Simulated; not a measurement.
The numbers below are computed, except where a source is named.
Species: Sn3+. Configuration: [Kr] 4d10 5s1.

Level of theory: non-relativistic Kohn-Sham, TPSS, spin-unpolarised, spherical densities, point nucleus; meta-GGA in the generalised Kohn-Sham scheme; relativity is left out, which matters for an element this heavy (a radial shooting solver on a logarithmic mesh with Libxc functionals).

Energy parts (hartree):
total: -6023.22743
kinetic: 6020.92843
electron-nucleus: -14270.59437
Hartree: 2386.56388
exchange-correlation: -160.12537

Orbitals (lengths in bohr, moments of r in powers of bohr; <r^-3> diverges for s and p1/2; r(90%) holds 90 % of the orbital's charge):
orbital	occ.	eigenvalue (hartree)	<r^4>	<r^-3>	r(90%)
1s	2	-1030.053	3.871e-06	-	0.0541
2s	2	-152.9001	0.0006980	-	0.202
2p	6	-143.0146	0.0004579	4054	0.182
3s	2	-30.34191	0.03044	-	0.517
3p	6	-26.26025	0.02972	737.1	0.515
3d	10	-18.72660	0.02536	117.5	0.495
4s	2	-5.66308	0.9875	-	1.23
4p	6	-4.30668	1.309	131.0	1.32
4d	10	-2.06290	3.235	14.72	1.65
5s	1	-1.25477	43.05	-	3.17
5p	0	-0.95890	77.15	14.89	3.67

The highest occupied level is 5s at -34.144 eV. The electron density at the nucleus is 8.799e+04 e/bohr^3. Summed over all electrons, <r^2> = 28.51 bohr^2, which gives a Langevin (diamagnetic) susceptibility term of -22.6 x 10^-6 cm^3/mol.

Time and hardware: the calculation behind this took 0.08 s of wall time on one thread (processor not recorded).
